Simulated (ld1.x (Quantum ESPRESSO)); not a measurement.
# Building the RRKJ potential for Th (LDA (PZ), scalar-relativistic).

- Element: thorium
- Generator: ld1.x (Quantum ESPRESSO) 7.5
- Type: norm-conserving RRKJ (Kleinman–Bylander form)
- Functional: LDA (PZ)
- Relativity: scalar-relativistic
- Frozen core: [Xe] 4f14 5d10
- Valence charge: 12
- Reference configuration: 5f0 6s2 6p6 6d2.5 7s1.5 7p0
- Partial waves: 6p (bound): rc 2.65 bohr; 6d (bound): rc 2.90 bohr; 5f (bound, empty): rc 1.55 bohr; 6s (bound): rc 2.50 bohr
- Local potential: the s channel
- Core correction: none

Occupied shells without a wave of their own: 7s. They enter only through the test configuration that unscreens the potential.

All-electron outer shells of the reference configuration (LDA (PZ), scalar-relativistic, ld1.x):

| shell | level (eV) | outermost node (bohr) | outermost maximum (bohr) |
| --- | --- | --- | --- |
| 5p | -190.01 | 0.42 | 0.73 |
| 5d | -90.43 | 0.44 | 0.84 |
| 6s | -45.64 | 0.81 | 1.40 |
| 6p | -23.00 | 0.92 | 1.67 |
| 7s | -4.39 | 1.82 | 3.53 |
| 5f | -3.50 | 0.46 | 1.15 |
| 6d | -2.92 | 1.13 | 2.46 |
| 7p | -1.26 | 2.28 | 4.95 |

(1) Is a potential produced?

## Answers

(1) No. ld1.x (Quantum ESPRESSO) 7.5 stopped with "run_pseudo: Errors in PS-KS equation": the pseudo-atom solver did not find the valence states with the expected number of nodes, which is the usual sign of a ghost state.

The calculation behind this lasted 0.42 s of wall time on one thread (processor not recorded).
